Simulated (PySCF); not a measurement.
Method: PBE-D3(BJ)/def2-TZVP // B3LYP-D3(BJ)/def2-TZVP run with PySCF. Gas-phase values, no solvent. Delta-SCF ions had no search for a lower state. 

Reference species (SMILES): `CC(=O)C#N` (neutral, multiplicity 1).

| Property | Result |
|---|---|
| vertical ionisation energy (Delta-SCF) | 10.83 eV |
| HOMO | -7.07 eV |

Changed species: `CC(=O)[SiH3]` (X = silyl; the reference has X = cyano).

Give the shifts of the vertical ionisation energy (Delta-SCF) and HOMO.

the vertical ionisation energy (Delta-SCF) falls by 1.89 eV, to 8.94 eV; the HOMO increases by 1.57 eV, to -5.50 eV.
